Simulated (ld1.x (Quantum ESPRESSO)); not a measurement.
promethium (Pm) PAW: all-electron and pseudo phase curves

```json
{"Element": "Pm", "Generator": "ld1.x (Quantum ESPRESSO) 7.5", "Type": "PAW", "Functional": "PBE", "Relativity": "scalar-relativistic", "Frozen core": "[Kr] 4d10", "Valence charge": "15", "Reference configuration": "4f5 5s2 5p6 5d0 6s1.5 6p0 (charge +0.5)", "Partial waves": "5s (bound): rcut 2.45, rcutus 2.75 bohr; 6s (bound): rcut 2.45, rcutus 2.75 bohr; 5p (bound): rcut 2.30, rcutus 2.95 bohr; 6p (bound, empty): rcut 2.30, rcutus 2.95 bohr; 5d (bound, empty): rcut 2.90, rcutus 3.45 bohr; 5d channel at 0.4 Ry: rcut 2.90, rcutus 3.45 bohr; 4f (bound): rcut 0.90, rcutus 1.05 bohr; 4f channel at 0.75 Ry: rcut 0.90, rcutus 1.05 bohr", "Local potential": "all-electron potential smoothed inside 1.45 bohr (lloc = -1)", "Core correction": "Bessel-smoothed model core, default radius (core density twice the valence density)", "Augmentation charge": "BESSEL, radius 0.70 bohr"}
```

The phase is arctan(r·u′/u) with u = r·R(r), unwrapped; energies in Ry, scanned from -5 to 5 Ry. A pole is an energy at which the radial function vanishes at the test radius. The pseudo phase is shifted by a multiple of π to meet the all-electron one at the reference energy, and phase errors are pseudo minus all-electron; the curves can meet again beyond the range given. Levels narrower than the energy grid can be missing from the lists of poles.

| channel | radius (bohr) | reference energy (Ry) | poles, all-electron | poles, pseudo | unbroken range about the reference energy with phases within 0.05 rad | phase error 1 Ry above the reference energy (rad) |
| --- | --- | --- | --- | --- | --- | --- |
| p | 3.75 | -0.23 | -1.84, 1.57 | -1.84, -1.49, 0.91, 4.60 | -1.3 to 0.0 | -0.136 |
| d | 3.75 | -0.32 | 0.01, 3.14 | 0.00, 1.60 | below 0.8 | -0.008 |
| f | 3.75 | -0.37 | -0.35, 1.94 | -0.35, 1.94 | the whole range | -0.000 |

The ghost test of this file was not conclusive. Its overlap operator is not positive definite in a basis up to 400 Ry (lowest eigenvalue s -0.06, p -0.51, d -0.50), so the file is unfit for use: the generalised eigenproblem breaks down once the basis is large enough, and its test numbers describe a broken file.

Phases in the f channel:

```
E (Ry)  all-electron  pseudo
 -5.00         1.454   1.454
 -4.74         1.451   1.451
 -4.48         1.448   1.448
 -4.22         1.444   1.444
 -3.96         1.440   1.440
 -3.70         1.436   1.436
 -3.44         1.431   1.431
 -3.18         1.426   1.426
 -2.92         1.420   1.420
 -2.66         1.414   1.414
 -2.40         1.406   1.406
 -2.14         1.397   1.397
 -1.88         1.387   1.387
 -1.62         1.375   1.375
 -1.36         1.360   1.360
 -1.10         1.340   1.340
 -0.84         1.313   1.312
 -0.58         1.263   1.263
 -0.32        -1.751  -1.752
 -0.06        -1.922  -1.922
  0.20        -2.046  -2.046
  0.46        -2.301  -2.302
  0.72        -3.036  -3.036
  0.98        -4.039  -4.039
  1.24        -4.422  -4.422
  1.50        -4.579  -4.579
  1.76        -4.667  -4.667
  2.02        -4.730  -4.730
  2.28        -4.785  -4.786
  2.54        -4.845  -4.845
  2.80        -4.925  -4.926
  3.06        -5.071  -5.071
  3.32        -5.480  -5.481
  3.58        -6.781  -6.782
  3.84        -7.434  -7.434
  4.10        -7.622  -7.622
  4.36        -7.709  -7.709
  4.62        -7.760  -7.760
  4.88        -7.796  -7.796
```

Run time: the run behind this took 5.5 s (wall time) on one thread (processor not recorded).
